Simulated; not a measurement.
Computed with an electronic-structure code on PBE0-D4/def2-TZVP structures; ΔE is electronic, products minus reactants. CBS: MP2 limit from def2 TZ/QZ plus the TZ coupled-cluster correction, frozen cores. This one scheme is used for every species. DFT in def2-TZVPP. B3LYP here is the variant with VWN-RPA as its local correlation; programs differ in this. One conformer a species, not always the lowest.

`[CH3][Al]([CH3])[CH2]F` + H–F → `[CH3][Al]([CH3])[F]` + `CF`  (ligand exchange at the Al–C bond)

```tsv
level	ΔE (kcal/mol)	difference from CCSD(T)/CBS
LDA (SPW92)	-49.4	2.8
PBE0-D4	-50.5	1.7
PBE-QIDH	-52.6	-0.4
r2SCAN	-53.4	-1.2
B3LYP	-54.3	-2.1
LC-ωPBE	-52.6	-0.4
MP2/def2-SVP	-57.0	-4.8
CCSD/def2-SVP	-56.6	-4.4
HF/def2-QZVPP	-58.1	-5.9
CCSD/CBS(def2)	-52.9	-0.7
CCSD(T)/CBS	-52.2	0
```

Largest T1 diagnostic among the species: 0.011.

From BLYP to BHLYP (50 % exact exchange), in def2-TZVPP and without D4, ΔE moves by −1.8 kcal/mol. The D4 term adds +1.4 kcal/mol with B3LYP and +0.8 kcal/mol with PBE0; it sums over pairs of atoms, weighted by their polarisabilities, and B3LYP, whose exchange is more repulsive, gets the larger term.

CCSD(T)/CBS has its own doubt, a few kJ/mol and more with outer-core shells, so smaller differences from it don't rank the levels.

Wall-clock times of runs on species here (2 to 13 atoms): PBE0-D4/def2-TZVPP single point (4 runs), 0.15 to 3.5 s each; PBE0-D4/def2-TZVP vibrational analysis (4 runs), 1.2 s to 2.6 min each. They ran on 2 to 4 threads of Arm Neoverse V2 (where recorded). Some hosts were shared with other jobs. The program was a development build.
